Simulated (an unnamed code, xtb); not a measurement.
# C5H5FN2S: 6 structures ranked

6 gas-phase structures of C5H5FN2S, from a drawn sample of its isomers (lower ones may exist). Each was relaxed with GFN2-xTB; where two conformers were screened, the lower at r2SCAN-D4/def2-SVP is listed:

A. `C=CSc1c[nH]nc1F`, a singlet
B. `C=C(F)c1nc(C)ns1`, a singlet
C. `CC(=S)c1nc[nH]c1F`, a singlet
D. `C=CCc1nsc(F)n1`, a singlet
E. `C/C=C\c1nsnc1F`, a singlet
F. `FC/C=C\c1ncns1`, a singlet

Which do you expect lowest at r2SCAN-D4/def2-SVP, and how would the others follow?

Calculated order at r2SCAN-D4/def2-SVP: C (0.0), B (23.1), F (57.6), E (64.8), D (71.3), A (113.4) kJ/mol. CCSD(T)/def2-SVP + ΔMP2/def2-TZVPP after further relaxation puts B lowest instead.

Energies above the lowest of each column, in kJ/mol; the last columns are at PBE0-D3(BJ)/def2-SVP geometries and were run for some of them only (a dash: not run or not comparable):

```json
{"structure": "C", "GFN2-xTB": "0.0", "HF/STO-3G": "24.6", "r2SCAN-D4/def2-SVP": "0.0", "PBE0-D3(BJ)/def2-SVP": "0.0", "CCSD(T)/def2-SVP + ΔMP2/def2-TZVPP": "21.6"}
{"structure": "B", "GFN2-xTB": "16.4", "HF/STO-3G": "0.0", "r2SCAN-D4/def2-SVP": "23.1", "PBE0-D3(BJ)/def2-SVP": "27.1", "CCSD(T)/def2-SVP + ΔMP2/def2-TZVPP": "0.0"}
{"structure": "F", "GFN2-xTB": "34.7", "HF/STO-3G": "42.1", "r2SCAN-D4/def2-SVP": "57.6", "PBE0-D3(BJ)/def2-SVP": "58.3", "CCSD(T)/def2-SVP + ΔMP2/def2-TZVPP": "–"}
{"structure": "E", "GFN2-xTB": "36.6", "HF/STO-3G": "30.0", "r2SCAN-D4/def2-SVP": "64.8", "PBE0-D3(BJ)/def2-SVP": "66.8", "CCSD(T)/def2-SVP + ΔMP2/def2-TZVPP": "–"}
{"structure": "D", "GFN2-xTB": "53.2", "HF/STO-3G": "19.0", "r2SCAN-D4/def2-SVP": "71.3", "PBE0-D3(BJ)/def2-SVP": "–", "CCSD(T)/def2-SVP + ΔMP2/def2-TZVPP": "–"}
{"structure": "A", "GFN2-xTB": "124.8", "HF/STO-3G": "76.8", "r2SCAN-D4/def2-SVP": "113.4", "PBE0-D3(BJ)/def2-SVP": "–", "CCSD(T)/def2-SVP + ΔMP2/def2-TZVPP": "–"}
```

CCSD(T)/def2-SVP + ΔMP2/def2-TZVPP puts B lowest of those it was run on; GFN2-xTB picks C, r2SCAN-D4/def2-SVP picks C, PBE0-D3(BJ)/def2-SVP picks C. CCSD(T)/def2-SVP + ΔMP2/def2-TZVPP orders those it was run on as B (0.0), C (21.6) kJ/mol. Some further structures that were screened fall inside this span and aren't listed. Flexible structures stand in one conformer each, not always the lowest. Frequencies (GFN2-xTB) were run for B, C alone. The ΔMP2 step shifts differences by up to 34.8 kJ/mol, which makes them less sure. ΔMP2 is the change of the MP2 energy from the smaller to the larger basis.

Over these structures GFN2-xTB departs from r2SCAN-D4/def2-SVP by 12.3 kJ/mol on average once a common shift is removed. The r2SCAN-D4/def2-SVP energy: about 2.7 s on a shared host (unnamed code).

Hardware for the timed runs behind this: 4 threads of Arm Neoverse V1. The machines were shared, and the unnamed code was a development build.
